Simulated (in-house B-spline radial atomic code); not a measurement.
Whole-atom quantities along the 14-electron series, configuration [Ne] 3s2 3p2. Breit and QED terms are first order and not part of the total energy; the density at the nucleus is averaged over the nuclear charge. Computed with an all-electron radial atomic-structure program (B-spline basis): Dirac-Hartree-Fock, average of the configuration, finite nuclei.

```json
{"ion": "Pb68+", "Z": "82", "E/Z² (Eh)": "-2.2623", "Σ<r²> (bohr²)": "0.15588", "n(0)/Z³ (bohr⁻³)": "4.4625", "Lamb diamagnetic shielding (ppm)": "7508.83", "repulsion over attraction": "0.031695", "Breit energy (eV)": "524.7", "self-energy (eV)": "563.67", "vacuum polarisation (eV)": "-115.2", "Dirac less non-relativistic energy (Eh)": "-1285.74"}
{"ion": "Bi69+", "Z": "83", "E/Z² (Eh)": "-2.2701", "Σ<r²> (bohr²)": "0.15112", "n(0)/Z³ (bohr⁻³)": "4.6564", "Lamb diamagnetic shielding (ppm)": "7647.6", "repulsion over attraction": "0.031245", "Breit energy (eV)": "546.53", "self-energy (eV)": "591.65", "vacuum polarisation (eV)": "-122.75", "Dirac less non-relativistic energy (Eh)": "-1358.66"}
{"ion": "Po70+", "Z": "84", "E/Z² (Eh)": "?", "Σ<r²> (bohr²)": "?", "n(0)/Z³ (bohr⁻³)": "?", "Lamb diamagnetic shielding (ppm)": "?", "repulsion over attraction": "?", "Breit energy (eV)": "?", "self-energy (eV)": "?", "vacuum polarisation (eV)": "?", "Dirac less non-relativistic energy (Eh)": "?"}
{"ion": "At71+", "Z": "85", "E/Z² (Eh)": "-2.286", "Σ<r²> (bohr²)": "0.14215", "n(0)/Z³ (bohr⁻³)": "5.0869", "Lamb diamagnetic shielding (ppm)": "7932.78", "repulsion over attraction": "0.03037", "Breit energy (eV)": "592.31", "self-energy (eV)": "651.31", "vacuum polarisation (eV)": "-139.33", "Dirac less non-relativistic energy (Eh)": "-1515"}
{"ion": "Rn72+", "Z": "86", "E/Z² (Eh)": "-2.294", "Σ<r²> (bohr²)": "0.13791", "n(0)/Z³ (bohr⁻³)": "5.2559", "Lamb diamagnetic shielding (ppm)": "8078.86", "repulsion over attraction": "0.029946", "Breit energy (eV)": "616.25", "self-energy (eV)": "683.05", "vacuum polarisation (eV)": "-148.26", "Dirac less non-relativistic energy (Eh)": "-1598.33"}
{"ion": "Fr73+", "Z": "87", "E/Z² (Eh)": "-2.3023", "Σ<r²> (bohr²)": "0.13383", "n(0)/Z³ (bohr⁻³)": "5.502", "Lamb diamagnetic shielding (ppm)": "8228.27", "repulsion over attraction": "0.029527", "Breit energy (eV)": "640.98", "self-energy (eV)": "716.19", "vacuum polarisation (eV)": "-157.9", "Dirac less non-relativistic energy (Eh)": "-1685.88"}
{"ion": "Ra74+", "Z": "88", "E/Z² (Eh)": "-2.3106", "Σ<r²> (bohr²)": "0.1299", "n(0)/Z³ (bohr⁻³)": "5.7515", "Lamb diamagnetic shielding (ppm)": "8380.54", "repulsion over attraction": "0.029116", "Breit energy (eV)": "666.49", "self-energy (eV)": "750.79", "vacuum polarisation (eV)": "-168.12", "Dirac less non-relativistic energy (Eh)": "-1777.41"}
{"ion": "Ac75+", "Z": "89", "E/Z² (Eh)": "-2.3192", "Σ<r²> (bohr²)": "0.1261", "n(0)/Z³ (bohr⁻³)": "6.0581", "Lamb diamagnetic shielding (ppm)": "8536.28", "repulsion over attraction": "0.02871", "Breit energy (eV)": "692.83", "self-energy (eV)": "786.92", "vacuum polarisation (eV)": "-179.1", "Dirac less non-relativistic energy (Eh)": "-1873.4"}
{"ion": "Th76+", "Z": "90", "E/Z² (Eh)": "-2.3278", "Σ<r²> (bohr²)": "0.12245", "n(0)/Z³ (bohr⁻³)": "6.2873", "Lamb diamagnetic shielding (ppm)": "8694.41", "repulsion over attraction": "0.028313", "Breit energy (eV)": "719.94", "self-energy (eV)": "824.63", "vacuum polarisation (eV)": "-190.53", "Dirac less non-relativistic energy (Eh)": "-1973.21"}
{"ion": "Pa77+", "Z": "91", "E/Z² (Eh)": "-2.3366", "Σ<r²> (bohr²)": "0.11892", "n(0)/Z³ (bohr⁻³)": "6.6527", "Lamb diamagnetic shielding (ppm)": "8857.02", "repulsion over attraction": "0.02792", "Breit energy (eV)": "747.98", "self-energy (eV)": "864.03", "vacuum polarisation (eV)": "-203.01", "Dirac less non-relativistic energy (Eh)": "-2078.33"}
{"ion": "U78+", "Z": "92", "E/Z² (Eh)": "-2.3455", "Σ<r²> (bohr²)": "0.11552", "n(0)/Z³ (bohr⁻³)": "6.8804", "Lamb diamagnetic shielding (ppm)": "9021.68", "repulsion over attraction": "0.027536", "Breit energy (eV)": "776.79", "self-energy (eV)": "905.18", "vacuum polarisation (eV)": "-215.85", "Dirac less non-relativistic energy (Eh)": "-2187.22"}
{"ion": "Np79+", "Z": "93", "E/Z² (Eh)": "-2.3547", "Σ<r²> (bohr²)": "0.11223", "n(0)/Z³ (bohr⁻³)": "7.3112", "Lamb diamagnetic shielding (ppm)": "9191.87", "repulsion over attraction": "0.027153", "Breit energy (eV)": "806.65", "self-energy (eV)": "948.26", "vacuum polarisation (eV)": "-230.07", "Dirac less non-relativistic energy (Eh)": "-2302.27"}
{"ion": "Pu80+", "Z": "94", "E/Z² (Eh)": "-2.3639", "Σ<r²> (bohr²)": "0.10905", "n(0)/Z³ (bohr⁻³)": "7.5698", "Lamb diamagnetic shielding (ppm)": "9363.99", "repulsion over attraction": "0.026781", "Breit energy (eV)": "837.3", "self-energy (eV)": "993.28", "vacuum polarisation (eV)": "-244.61", "Dirac less non-relativistic energy (Eh)": "-2421.21"}
{"ion": "Am81+", "Z": "95", "E/Z² (Eh)": "?", "Σ<r²> (bohr²)": "?", "n(0)/Z³ (bohr⁻³)": "?", "Lamb diamagnetic shielding (ppm)": "?", "repulsion over attraction": "?", "Breit energy (eV)": "?", "self-energy (eV)": "?", "vacuum polarisation (eV)": "?", "Dirac less non-relativistic energy (Eh)": "?"}
{"ion": "Cm82+", "Z": "96", "E/Z² (Eh)": "-2.3831", "Σ<r²> (bohr²)": "0.103", "n(0)/Z³ (bohr⁻³)": "8.4515", "Lamb diamagnetic shielding (ppm)": "9723.78", "repulsion over attraction": "0.026044", "Breit energy (eV)": "901.78", "self-energy (eV)": "1089.6", "vacuum polarisation (eV)": "-277.59", "Dirac less non-relativistic energy (Eh)": "-2677.56"}
{"ion": "Bk83+", "Z": "97", "E/Z² (Eh)": "?", "Σ<r²> (bohr²)": "?", "n(0)/Z³ (bohr⁻³)": "?", "Lamb diamagnetic shielding (ppm)": "?", "repulsion over attraction": "?", "Breit energy (eV)": "?", "self-energy (eV)": "?", "vacuum polarisation (eV)": "?", "Dirac less non-relativistic energy (Eh)": "?"}
{"ion": "Cf84+", "Z": "98", "E/Z² (Eh)": "-2.403", "Σ<r²> (bohr²)": "0.09735", "n(0)/Z³ (bohr⁻³)": "9.3543", "Lamb diamagnetic shielding (ppm)": "10100.8", "repulsion over attraction": "0.025328", "Breit energy (eV)": "970.37", "self-energy (eV)": "1194.68", "vacuum polarisation (eV)": "-314.79", "Dirac less non-relativistic energy (Eh)": "-2956.89"}
```

Task: Fill in the row of Po70+.

Result: E/Z² (Eh): -2.278; Σ<r²> (bohr²): 0.14655; n(0)/Z³ (bohr⁻³): 4.8524; Lamb diamagnetic shielding (ppm): 7788.79; repulsion over attraction: 0.030804; Breit energy (eV): 569.06; self-energy (eV): 620.85; vacuum polarisation (eV): -130.76; Dirac less non-relativistic energy (Eh): -1434.97.

Task: Fill in the row of Am81+.

Result: E/Z² (Eh): -2.3734; Σ<r²> (bohr²): 0.10598; n(0)/Z³ (bohr⁻³): 7.9537; Lamb diamagnetic shielding (ppm): 9541.24; repulsion over attraction: 0.026411; Breit energy (eV): 869; self-energy (eV): 1040.37; vacuum polarisation (eV): -260.42; Dirac less non-relativistic energy (Eh): -2546.24.

Task: Fill in the row of Bk83+.

Result: E/Z² (Eh): -2.393; Σ<r²> (bohr²): 0.10013; n(0)/Z³ (bohr⁻³): 8.9027; Lamb diamagnetic shielding (ppm): 9910.06; repulsion over attraction: 0.025683; Breit energy (eV): 935.55; self-energy (eV): 1141.01; vacuum polarisation (eV): -295.64; Dirac less non-relativistic energy (Eh): -2814.25.

Task: With what power of Z does the column «Dirac less non-relativistic energy (Eh)» change over this range?

Result: A fit of the logarithm of its size against log Z from Z = 82 to 98 has slope 4.67. An unscreened hydrogenic electron would give 4 at low Z; screening and relativity both raise the apparent power.

Run times: 34 timed runs behind this took 0.03 to 0.74 s of wall time each (median 0.16 s), on one thread (processor not recorded).
